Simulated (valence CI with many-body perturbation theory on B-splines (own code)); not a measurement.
Values are calculated unless marked as measured or tabulated.
Run record, Ac⁷⁵⁺

The program does CI of the valence electrons with many-body perturbation theory for a frozen closed Dirac-Fock core.

Command, and the settings that its task file holds:

```sh
python run_cv.py task.json out
```

```
atom Ac  Z=89  mass_number=227  rms_radius_fm=5.6697
core [Ne] 3s1
valence 3s2 3p2
avg = 1
basis = S
breit = 1
cap = 10000
capref = 1200
cscale = 1
de = 0.0
dress = 0
eps = 2e-08
extrap = 1
h = 0.27
hh = 1
l2 = 3
lcore = 6
maxit = 60
n2 = 5
natural = 1
nlev = 21
nno = [3, 3, 3, 2, 1]
nroot = 26
nsp = [3, 3, 2, 1, 0]
pt2 = 1
qed = 1
rpa = 1
s1 = 1
s2 = 1
s3 = 1
screen = 1
tol = 2e-05
whole = 1
```

Task: What became of the run, and why?

Result: It gave no result: the perturbation theory needs a core of closed shells. The program said: "the core must hold closed shells only".
